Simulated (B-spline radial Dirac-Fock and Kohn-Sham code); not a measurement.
# Form factor and incoherent scattering function of Md¹⁴⁺

System: Md¹⁴⁺, [Xe] 4f14 5d10 5f6 6s2 6p1.

Level of theory: configuration-average Dirac-Fock orbitals; a B-spline atomic structure program. f₀ is the Fourier transform of the spherical electron density, S the Waller-Hartree incoherent function, and s = sin θ/λ.

| s (Å⁻¹) | f₀ | S |
| --- | --- | --- |
| 0 | 87.000 | 0.000 |
| 0.05 | 86.602 | 0.378 |
| 0.1 | 85.434 | 1.455 |
| 0.15 | 83.569 | 3.081 |
| 0.2 | 81.119 | 5.056 |
| 0.25 | 78.219 | 7.188 |
| 0.3 | 75.014 | 9.331 |
| 0.35 | 71.642 | 11.400 |
| 0.4 | 68.226 | 13.369 |
| 0.45 | 64.864 | 15.247 |
| 0.5 | 61.631 | 17.056 |
| 0.6 | 55.720 | 20.547 |
| 0.7 | 50.648 | 23.903 |
| 0.8 | 46.369 | 27.096 |
| 0.9 | 42.752 | 30.104 |
| 1 | 39.652 | 32.938 |
| 1.1 | 36.943 | 35.609 |
| 1.2 | 34.523 | 38.107 |
| 1.4 | 30.287 | 42.510 |
| 1.6 | 26.619 | 46.131 |
| 1.8 | 23.434 | 49.167 |
| 2 | 20.743 | 51.835 |
| 2.5 | 16.113 | 57.629 |
| 3 | 13.606 | 62.535 |
| 3.5 | 11.926 | 66.502 |
| 4 | 10.417 | 69.554 |
| 5 | 7.738 | 73.785 |
| 6 | 5.994 | 76.673 |

f₀ starts at the number of electrons, 87, and has fallen to half at s ≈ 0.88 Å⁻¹. The sum of ⟨r²⟩ over the electrons is 21.72 bohr².

Values without a named source are computed, but for edge energies of neutral atoms, which are taken from tables.
